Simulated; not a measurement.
The numbers below are computed, except where a source is named.
Kinetic energies: the exact non-interacting value of the Kohn-Sham orbitals and orbital-free approximations, in hartree. Species: Cu [Ar] 3d10 4s1; Ge3+ [Ar] 3d10 4s1; Rb [Kr] 5s1; Ar [Ar]; Rg [Rn] 5f14 6d10 7s1. Code: a radial shooting solver on a logarithmic mesh with Libxc functionals. Model: non-relativistic Kohn-Sham, LDA (Slater exchange, Perdew-Wang correlation), spin-polarised, spherical densities, point nucleus. Every spin shell is full or empty, so the densities are truly spherical. Functionals are evaluated on that one density, not self-consistently.

| functional | Cu | Ge3+ | Rb | Ar | Rg |
|---|---|---|---|---|---|
| exact | 1635.99 | 2069.74 | 2933.95 | 524.967 | 40060.0 |
| Thomas-Fermi | 1530.3 | 1941.7 | 2763.3 | 487.88 | 38400 |
| von Weizsacker | 815.62 | 999.10 | 1345.6 | 306.08 | 12689 |
| TF + vW | 2345.9 | 2940.8 | 4108.8 | 793.96 | 51089 |
| TF + vW/9 | 1620.9 | 2052.7 | 2912.8 | 521.89 | 39810 |
| TF + vW/5 | 1693.4 | 2141.5 | 3032.4 | 549.10 | 40938 |
| revAPBEK | 1638.9 | 2075.0 | 2943.5 | 528.06 | 40127 |
| Perdew 92 | 1621.1 | 2052.9 | 2913.1 | 521.96 | 39813 |
| LKT | 2021.6 | 2541.4 | 3564.8 | 677.16 | 45695 |
| PG1 | 1941.3 | 2443.0 | 3431.9 | 647.57 | 44438 |
| DePristo-Kress | 1632.1 | 2066.4 | 2931.6 | 525.31 | 39980 |
| Ernzerhof | 1627.3 | 2060.5 | 2922.5 | 524.83 | 39880 |

Run times: 5 timed runs behind this took 0.15 to 0.41 s of wall time each (median 0.22 s), on one thread (processor not recorded).
